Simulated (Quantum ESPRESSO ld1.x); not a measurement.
All-electron atom: At4+ in [Hg] 6p1. Calculated with ld1.x of Quantum ESPRESSO 7.5: Dirac Kohn-Sham, BLYP, spin-unpolarised, spherical densities, point nucleus; open shells fill j = l - 1/2 first.

Normalised radial functions P(r) = r R(r) (large component), r in bohr:

r            5s1/2    5p1/2    5d5/2
0.0007938   0.0936   0.0124   0.0000
0.001076    0.1153   0.0165   0.0000
0.001446    0.1399   0.0221   0.0000
0.001945    0.1673   0.0300   0.0001
0.002615    0.1961   0.0412   0.0001
0.003543    0.2241   0.0576   0.0003
0.004764    0.2445   0.0804   0.0007
0.006405    0.2500   0.1123   0.0017
0.008612    0.2294   0.1557   0.0038
0.01167     0.1674   0.2128   0.0086
0.01569     0.0572   0.2769   0.0183
0.0211     -0.0986   0.3360   0.0375
0.02859    -0.2719   0.3616   0.0747
0.03844    -0.3780   0.3073   0.1360
0.05168    -0.3201   0.1318   0.2255
0.06948    -0.0401  -0.1576   0.3272
0.09417     0.3647  -0.4448   0.3886
0.1266      0.5414  -0.4715   0.3148
0.1702      0.1925  -0.0789   0.0441
0.2289     -0.4965   0.5182  -0.3415
0.3102     -0.7593   0.7073  -0.5657
0.417      -0.0751   0.0953  -0.3356
0.5607      0.9629  -0.8528   0.2842
0.7538      1.3634  -1.3070   0.8862
1.022       0.9407  -1.0061   1.0732
1.373       0.3705  -0.4616   0.8212
1.847       0.0806  -0.1244   0.4292
2.503       0.0080  -0.0167   0.1421
3.365       0.0003  -0.0010   0.0283
4.524       0.0000  0.0000   0.0028
6.082       0.0000  0.0000   0.0001

5s1/2: eigenvalue -227.29 eV, 4 radial nodes at r = 0.0176, 0.0717, 0.186, 0.426 bohr, <r> = 0.789 bohr, 90 % of the charge inside 1.12 bohr. 5p1/2: eigenvalue -180.02 eV, 3 radial nodes at r = 0.0597, 0.177, 0.430 bohr, <r> = 0.834 bohr, 90 % of the charge inside 1.20 bohr. 5d5/2: eigenvalue -78.782 eV, 2 radial nodes at r = 0.176, 0.496 bohr, <r> = 1.13 bohr, 90 % of the charge inside 1.66 bohr.

The calculation behind this needed 1.6 s of wall time on one thread (processor not recorded).
